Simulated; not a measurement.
The numbers below are computed, except where a source is named.
Species: Sb. Configuration: [Kr] 4d10 5s2 5p3.

Code: a radial shooting solver on a logarithmic mesh with Libxc functionals. Model: Dirac Kohn-Sham, XLYP, spin-unpolarised, spherical densities, finite nucleus; open shells are shared between the two j in proportion to 2j + 1; Fermi nuclear charge, rms radius 4.6802 fm.

Energy parts (Ry):
part                        energy
total                 -12969.04421
kinetic                13685.30361
electron-nucleus      -31489.15357
Hartree                 5178.43053
exchange-correlation    -343.62479

Orbitals (lengths in bohr, moments of r in powers of bohr; <r^-3> diverges for s and p1/2):
| orbital | occ. | eigenvalue (Ry) | <r^-3> | <r> |
|---|---|---|---|---|
| 1s1/2 | 2 | -2226.295 | - | 0.02842 |
| 2s1/2 | 2 | -338.6678 | - | 0.1222 |
| 2p1/2 | 2 | -316.8677 | - | 0.1032 |
| 2p3/2 | 4 | -298.3482 | 4599 | 0.1087 |
| 3s1/2 | 2 | -66.37400 | - | 0.3303 |
| 3p1/2 | 2 | -57.46057 | - | 0.3209 |
| 3p3/2 | 4 | -54.04425 | 865.4 | 0.3322 |
| 3d3/2 | 4 | -38.29473 | 136.8 | 0.3033 |
| 3d5/2 | 6 | -37.58464 | 127.3 | 0.3069 |
| 4s1/2 | 2 | -10.91191 | - | 0.7906 |
| 4p1/2 | 2 | -7.89713 | - | 0.8323 |
| 4p3/2 | 4 | -7.26372 | 160.4 | 0.8617 |
| 4d3/2 | 4 | -2.50111 | 18.08 | 1.023 |
| 4d5/2 | 6 | -2.40959 | 16.63 | 1.037 |
| 5s1/2 | 2 | -0.93646 | - | 2.221 |
| 5p1/2 | 1 | -0.37758 | - | 2.837 |
| 5p3/2 | 2 | -0.33260 | 11.15 | 2.989 |

The highest occupied level is 5p3/2 at -4.525 eV. The electron density at the nucleus is 2.091e+05 e/bohr^3. The density falls to 0.001 e/bohr^3 at r = 4.72 bohr. Summed over all electrons, <r^2> = 62.81 bohr^2, which gives a Langevin (diamagnetic) susceptibility term of -49.7 x 10^-6 cm^3/mol.

Run on one thread of a shared host, so times are rough (Arm Neoverse N1): 0.19 s of CPU time, 0.19 s wall, 14 iterations on 2440 mesh points.
